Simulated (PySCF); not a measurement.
**Removing the step error of a finite difference**

System: CH₄BrFOSi, singlet, geometry from GFN2-xTB. Level: B3LYP/6-31G, polarisability run with PySCF. Sums are taken with unrounded values, so a last digit can differ.

Second differences of the energy in a field along z gave a polarisability along z of 37.652 bohr³ at step 0.02 and 37.846 bohr³ at step 0.05 (atomic units).

Problem. Extrapolate to zero step.

Solution. The leading error of a symmetric difference goes as h², so A(h) = A0 + c h². Then c = (37.846 - (37.652))/(0.05² - 0.02²) = 92.3 (atomic units) and A0 = 37.652 - c × 0.02² = 37.615 bohr³. The analytic value from the same program and level is 37.615 bohr³: the smaller step missed it by 0.037, the extrapolation by 0.000.
